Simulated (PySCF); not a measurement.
PySCF input:

```python
from pyscf import gto, scf, dft

mol = gto.M(
    atom='''
    Sn   -0.00000000   -0.00000000   -0.60735660
    Cl    0.00000000    0.00000000    1.78634293
    ''',
    basis='def2-tzvpd',
    ecp='def2-tzvp',
    charge=0,
    spin=1,
    symmetry='C2v',
    verbose=4,
)

mf = dft.UKS(mol, xc='tpss').density_fit(auxbasis='def2-universal-jkfit')
mf.grids.level = 3
mf.conv_tol = 1e-9
mf.max_cycle = 100
mf.max_memory = 1500
mf.kernel()
if not mf.converged:
    mf = mf.newton()
    mf.kernel(mf.make_rdm1())
mf.analyze()
```

Question: Predict the final energy.

Answer: -674.48025 Eh (TPSS/def2-TZVPD).
